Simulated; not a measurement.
Program: an electronic-structure code.

The input (input.yaml):

```yaml
crystal:
  periodic: [false, false, false]
  atoms:
    - { symbol: C, position_ang: [0.562677, -1.825141, 0.240585] }
    - { symbol: "N", position_ang: [0.608283, -0.437984, -0.244745] }
    - { symbol: Al, position_ang: [1.852649, 0.124961, -1.464398] }
    - { symbol: C, position_ang: [-0.091038, 0.499093, 0.527934] }
    - { symbol: "N", position_ang: [-1.019197, 1.403962, -0.288803] }
    - { symbol: F, position_ang: [0.844834, 1.457301, 1.124513] }
    - { symbol: Al, position_ang: [-1.930218, 0.445291, 1.303829] }
    - { symbol: H, position_ang: [-0.453975, -2.23036, 0.176807] }
    - { symbol: H, position_ang: [1.218611, -2.447873, -0.37482] }
    - { symbol: H, position_ang: [0.899663, -1.895435, 1.281585] }
    - { symbol: H, position_ang: [2.868216, -0.99777, -1.990056] }
    - { symbol: H, position_ang: [1.745389, 1.625042, -2.015696] }
    - { symbol: H, position_ang: [-0.787866, 2.392084, -0.22025] }
    - { symbol: H, position_ang: [-1.158584, 1.102811, -1.248514] }
    - { symbol: H, position_ang: [-2.288912, 1.487299, 2.466255] }
    - { symbol: H, position_ang: [-2.893532, -0.725982, 0.770174] }
basis:
  gaussian: { orbitals: "6-31G" }
hamiltonian:
  xc: pbe0
neb:
  order_check: false
  images: 7
  f_tol: 0.05
  max_iterations: 8
  initial_path: idpp
  optimiser: lbfgs
  climbing: true
  final_atoms:
    - { symbol: C, position_ang: [0.54901225, -1.83322262, 0.21892914] }
    - { symbol: "N", position_ang: [0.59004892, -0.44816223, -0.27212411] }
    - { symbol: Al, position_ang: [1.78727641, 0.10092836, -1.54455832] }
    - { symbol: C, position_ang: [-0.06137037, 0.50042336, 0.52799348] }
    - { symbol: "N", position_ang: [-1.01639462, 1.41251804, -0.24822161] }
    - { symbol: F, position_ang: [0.9135012, 1.45053744, 1.07365688] }
    - { symbol: Al, position_ang: [-1.86245368, 0.47390919, 1.39048247] }
    - { symbol: H, position_ang: [1.16245346, -2.46699745, -0.42811312] }
    - { symbol: H, position_ang: [0.93786313, -1.90714512, 1.24118692] }
    - { symbol: H, position_ang: [-0.47530898, -2.22324601, 0.20811504] }
    - { symbol: H, position_ang: [2.77528213, -1.0289857, -2.10677809] }
    - { symbol: H, position_ang: [1.66570605, 1.59934562, -2.09699662] }
    - { symbol: H, position_ang: [-0.77075029, 2.39820644, -0.19381505] }
    - { symbol: H, position_ang: [-1.20265664, 1.11066626, -1.19975276] }
    - { symbol: H, position_ang: [-2.15191481, 1.52803619, 2.56144824] }
    - { symbol: H, position_ang: [-2.86329416, -0.68951277, 0.91294751] }
  n_images: 5
```

Command:

```bash
$ dft run input.yaml --threads 1 --pin off --max-ram 2048MiB --backend cpu --events-out ev --progress --plain --runs-dir out
```

Q: What does the program answer?

A: The program refused the input.

```
Error: YAML parse error: error: line 49 column 3: unknown field `n_images`, expected one of images, spring, climbing, order_check, relax_end_points, f_tol, exx_force_gate, max_iterations, max_displacement, density_extrapolation, optimiser, initial_path, freeze_fraction, magnetization_jump, magnetization_bend, levels_near_fermi, parallel_images, constraints, final_atoms
  --> <input>:49:3
   |
47 |     - { symbol: H, position_ang: [-2.15191481, 1.52803619, 2.561448…
48 |     - { symbol: H, position_ang: [-2.86329416, -0.68951277, 0.91294…
49 |   n_images: 5
   |   ^ unknown field `n_images`, expected one of images, spring, climbing, order_check, relax_end_points, f_tol, exx_force_gate, max_iterations, max_displacement, density_extrapolation, optimiser, initial_path, freeze_fraction, magnetization_jump, magnetization_bend, levels_near_fermi, parallel_images, constraints, final_atoms
```

Timing: the PBE0/6-31G path search behind this (16 atoms in its input) lasted 0.04 s of wall time on one thread of Arm Neoverse N1. The host was shared, so the time is rough. The program was a development build.
